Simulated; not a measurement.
**Which isomer of H3SeSi gives these data?**

These gas-phase data were calculated for one isomer of H3SeSi at B3LYP-D3(BJ)/def2-SVP (harmonic, unscaled wavenumbers; equilibrium rotational constants with average atomic masses):

```
rotational constants            : 84.85, 4.031, 4.031 GHz
all wavenumbers above 1500 cm⁻¹ : 2223, 2222, 2203
dipole moment                   : 0.88 D (PBE0/def2-TZVPD)
```

Candidates:

(1) `[SiH2][SeH]`, a doublet
(2) `[SiH3][Se]`, a doublet

Which structure fits?

Candidate (2). 3 modes lie between 2000 and 2380 cm⁻¹, one for each Si–H bond, while (1) has 2.

The same quantities for all candidates:

|  | rotational constants (GHz) | wavenumbers above 1500 cm⁻¹ | dipole (D) | E above the lowest, B3LYP-D3(BJ)/def2-SVP (kcal/mol) |
| --- | --- | --- | --- | --- |
| (1) | 82.15, 4.203, 4.068 | 2407, 2197, 2149 | 0.68 | 8.0 |
| (2) | 84.85, 4.031, 4.031 | 2223, 2222, 2203 | 0.88 | 0.0 |

Harmonic stretches to hydrogen usually lie a few per cent above observed fundamentals. Each candidate is one conformer. Open shells are spin-unrestricted. Programs: an electronic-structure code.

Time and hardware: 6 timed runs behind this (inputs of 5 atoms) took 12 s to 2.1 min of wall time each (median 78 s), on one thread of Intel Xeon at 2.5 GHz (Skylake/Cascade Lake). The hosts were shared with other jobs. The program was a development build.
